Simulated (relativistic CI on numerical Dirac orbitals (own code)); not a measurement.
**Line list: Forbidden lines, Og62+**

These numbers are calculated, not measured: Dirac-Coulomb-Breit CI, separate exchange-only KLI orbitals for each configuration, a model potential for QED, unscaled Slater integrals (own radial code, finite nucleus).

CI space (outside the closed core [Ar] 3d10): 4s2.4p6.4d10.4f10, 4s2.4p6.4d9.4f11, 4s2.4p6.4d8.4f12, 4s2.4p6.4d10.4f9.5s, 4s2.4p6.4d10.4f8.5s2, 4s2.4p5.4d10.4f11, 4s2.4p6.4d10.4f9.5p, 4s2.4p6.4d9.4f10.5s, 4s2.4p6.4d10.4f8.5s.5p, 4s2.4p4.4d10.4f12, 4s.4p6.4d10.4f11, 4s2.4p5.4d9.4f12, 4p6.4d10.4f12, 4s.4p6.4d9.4f12, 4p6.4d10.4f11.5s, 4p6.4d10.4f11.5p, 4p6.4d10.4f10.5s2. Levels of other configurations are missing.

| λ vac (Å) | Lower | Upper | Type | A (s⁻¹) | gf | Branching (%) |
| --- | --- | --- | --- | --- | --- | --- |
| 170.29 | 4s2.4p6.4d10.4f10 3F_4 [5] | 4s2.4p6.4d10.4f10 3G_4 [36] | M1 | 1.40e+05 | 5.47e-06 | 65.4 |
| 172.14 | 4s2.4p6.4d10.4f10 3G_5 [2] | 4s2.4p6.4d10.4f10 3H_5 [35] | M1 | 4.80e+04 | 2.35e-06 | 7.9 |
| 190.88 | 4s2.4p6.4d10.4f10 3H_6 [4] | 4s2.4p6.4d10.4f10 3H_5 [35] | M1 | 3.83e+05 | 2.30e-05 | 62.8 |
| 191.16 | 4s2.4p6.4d10.4f10 5I_8 [1] | 4s2.4p6.4d10.4f10 3I_7 [18] | M1 | 1.14e+05 | 9.37e-06 | 56.2 |
| 198.38 | 4s2.4p6.4d10.4f10 3G_5 [2] | 4s2.4p6.4d10.4f10 3H_4 [26] | M1 | 7.05e+04 | 3.74e-06 | 11.2 |
| 200.04 | 4s2.4p6.4d10.4f10 3F_4 [6] | 4s2.4p6.4d10.4f10 3H_5 [35] | M1 | 1.59e+05 | 1.05e-05 | 26.1 |
| 203.38 | 4s2.4p6.4d10.4f10 5I_8 [1] | 4s2.4p6.4d10.4f10 3L_9 [14] | M1 | 1.77e+05 | 2.08e-05 | 99.5 |
| 203.65 | 4s2.4p6.4d10.4f10 3G_5 [2] | 4s2.4p6.4d10.4f10 3G_5 [24] | M1 | 2.83e+05 | 1.94e-05 | 53.1 |
| 205.33 | 4s2.4p6.4d10.4f10 3H_6 [4] | 4s2.4p6.4d10.4f10 3I_7 [30] | M1 | 1.41e+05 | 1.34e-05 | 89.6 |
| 205.94 | 4s2.4p6.4d10.4f10 3F_4 [5] | 4s2.4p6.4d10.4f10 1G_4 [31] | M1 | 6.23e+05 | 3.56e-05 | 84.9 |
| 206.47 | 4s2.4p6.4d10.4f10 3G_5 [2] | 4s2.4p6.4d10.4f10 1I_6 [23] | M1 | 5.37e+04 | 4.46e-06 | 22.1 |
| 208.95 | 4s2.4p6.4d10.4f10 3F_4 [6] | 4s2.4p6.4d10.4f10 1G_4 [31] | M1 | 7.89e+04 | 4.65e-06 | 10.8 |
| 224.20 | 4s2.4p6.4d10.4f10 3H_6 [4] | 4s2.4p6.4d10.4f10 3H_6 [25] | M1 | 7.31e+05 | 7.16e-05 | 99.2 |
| 224.70 | 4s2.4p6.4d10.4f10 5I_8 [1] | 4s2.4p6.4d10.4f10 5I_8 [10] | M1 | 1.35e+06 | 1.73e-04 | 100.0 |
| 231.57 | 4s2.4p6.4d10.4f10 3F_4 [5] | 4s2.4p6.4d10.4f10 5D_3 [28] | M1 | 1.67e+05 | 9.38e-06 | 11.9 |
| 234.03 | 4s2.4p6.4d10.4f10 3H_6 [4] | 4s2.4p6.4d10.4f10 1I_6 [23] | M1 | 1.86e+05 | 1.98e-05 | 76.3 |
| 235.38 | 4s2.4p6.4d10.4f10 3F_4 [6] | 4s2.4p6.4d10.4f10 5D_3 [28] | M1 | 8.54e+05 | 4.97e-05 | 60.8 |
| 236.37 | 4s2.4p6.4d10.4f10 3F_4 [6] | 4s2.4p6.4d10.4f10 3H_4 [26] | M1 | 5.06e+05 | 3.82e-05 | 80.6 |
| 239.81 | 4s2.4p6.4d10.4f10 3F_4 [5] | 4s2.4p6.4d10.4f10 3G_5 [24] | M1 | 1.25e+05 | 1.18e-05 | 23.3 |
| 240.29 | 4s2.4p6.4d10.4f10 3G_5 [2] | 4s2.4p6.4d10.4f10 3H_6 [13] | M1 | 4.48e+05 | 5.04e-05 | 62.9 |
| 240.32 | 4s2.4p6.4d10.4f10 1D_2 [7] | 4s2.4p6.4d10.4f10 5D_1 [33] | M1 | 1.25e+06 | 3.25e-05 | 78.2 |
| 240.57 | 4s2.4p6.4d10.4f10 3D_2 [3] | 4s2.4p6.4d10.4f10 5S_2 [17] | M1 | 1.22e+06 | 5.28e-05 | 91.8 |
| 240.75 | 4s2.4p6.4d10.4f10 1D_2 [7] | 4s2.4p6.4d10.4f10 3F_2 [32] | M1 | 7.66e+05 | 3.33e-05 | 94.6 |
| 242.02 | 4s2.4p6.4d10.4f10 3D_2 [3] | 4s2.4p6.4d10.4f10 3D_1 [16] | M1 | 1.51e+06 | 3.97e-05 | 95.9 |
| 242.02 | 4s2.4p6.4d10.4f10 3D_2 [3] | 4s2.4p6.4d10.4f10 5F_3 [15] | M1 | 7.95e+05 | 4.89e-05 | 66.7 |
| 243.72 | 4s2.4p6.4d10.4f10 5I_8 [1] | 4s2.4p6.4d10.4f10 5I_7 [9] | M1 | 2.21e+06 | 2.96e-04 | 96.4 |
| 243.89 | 4s2.4p6.4d10.4f10 3F_4 [6] | 4s2.4p6.4d10.4f10 3G_5 [24] | M1 | 8.86e+04 | 8.69e-06 | 16.6 |
| 244.67 | 4s2.4p6.4d10.4f10 3G_5 [2] | 4s2.4p6.4d10.4f10 3G_4 [12] | M1 | 1.79e+06 | 1.44e-04 | 90.3 |
| 245.47 | 4s2.4p6.4d10.4f10 3G_5 [2] | 4s2.4p6.4d10.4f10 5F_5 [11] | M1 | 9.23e+05 | 9.17e-05 | 59.5 |
| 252.65 | 4s2.4p6.4d10.4f10 3H_6 [4] | 4s2.4p6.4d10.4f10 5G_5 [19] | M1 | 9.91e+05 | 1.04e-04 | 64.5 |
| 254.10 | 4s2.4p6.4d10.4f10 3F_4 [5] | 4s2.4p6.4d10.4f10 3F_3 [22] | M1 | 1.19e+06 | 8.04e-05 | 69.3 |
| 254.72 | 4s2.4p6.4d10.4f10 3H_6 [4] | 4s2.4p6.4d10.4f10 3I_7 [18] | M1 | 8.29e+04 | 1.21e-05 | 40.9 |
| 258.69 | 4s2.4p6.4d10.4f10 3F_4 [6] | 4s2.4p6.4d10.4f10 3F_3 [22] | M1 | 3.96e+05 | 2.78e-05 | 23.2 |
| 259.81 | 4s2.4p6.4d10.4f10 3F_4 [6] | 4s2.4p6.4d10.4f10 5D_4 [21] | M1 | 7.86e+05 | 7.16e-05 | 90.9 |
| 263.98 | 4s2.4p6.4d10.4f10 3F_4 [5] | 4s2.4p6.4d10.4f10 5G_5 [19] | M1 | 3.27e+05 | 3.75e-05 | 21.3 |
| 268.93 | 4s2.4p6.4d10.4f10 3F_4 [6] | 4s2.4p6.4d10.4f10 5G_5 [19] | M1 | 1.75e+05 | 2.09e-05 | 11.4 |
| 277.76 | 4s2.4p6.4d10.4f10 1D_2 [7] | 4s2.4p6.4d10.4f10 5D_3 [28] | M1 | 3.71e+05 | 3.00e-05 | 26.4 |
| 278.12 | 4s2.4p6.4d10.4f10 1D_2 [7] | 4s2.4p6.4d10.4f10 1D_2 [27] | M1 | 1.53e+05 | 8.86e-06 | 85.0 |
| 278.46 | 4s2.4p6.4d10.4f10 3H_6 [4] | 4s2.4p6.4d10.4f10 3H_6 [13] | M1 | 2.58e+05 | 3.89e-05 | 36.2 |
| 285.45 | 4s2.4p6.4d10.4f10 3H_6 [4] | 4s2.4p6.4d10.4f10 5F_5 [11] | M1 | 4.62e+05 | 6.21e-05 | 29.8 |
| 286.47 | 4s2.4p6.4d10.4f10 3F_4 [5] | 4s2.4p6.4d10.4f10 5F_3 [15] | M1 | 3.71e+05 | 3.20e-05 | 31.1 |
| 298.80 | 4s2.4p6.4d10.4f10 3F_4 [5] | 4s2.4p6.4d10.4f10 3G_4 [12] | M1 | 1.44e+05 | 1.73e-05 | 7.3 |
| 299.99 | 4s2.4p6.4d10.4f10 3F_4 [5] | 4s2.4p6.4d10.4f10 5F_5 [11] | M1 | 1.10e+05 | 1.64e-05 | 7.1 |
| 334.51 | 4s2.4p6.4d10.4f10 3P_0 [8] | 4s2.4p6.4d10.4f10 5D_1 [33] | M1 | 3.46e+05 | 1.74e-05 | 21.6 |
| 357.41 | 4s2.4p6.4d10.4f10 3H_6 [4] | 4s2.4p6.4d10.4f10 5I_7 [9] | M1 | 8.30e+04 | 2.39e-05 | 3.6 |

Terms are leading LS components. Brackets give the number of a level in order of energy, since labels repeat. The list gives strong lines, with weight on those to low levels, among the lowest 400 of 9932 levels, so that lines to higher ones, which can be the strongest, are missing. Levels whose partners in the same complex of configurations lie outside the list can be far off, and so can their lines. Rates are taken at the computed energies, electric ones in the length gauge.

At this charge energies of transitions that change n are usually good to better than 1 %, and those within a shell (Δn = 0) to a few per cent.

LS names give the leading component of a level, which can be under half, so a name can repeat, a term be missing and a line seem to break the LS rules.

Cost: the run behind this took 19 s of wall time on one thread (processor not recorded).
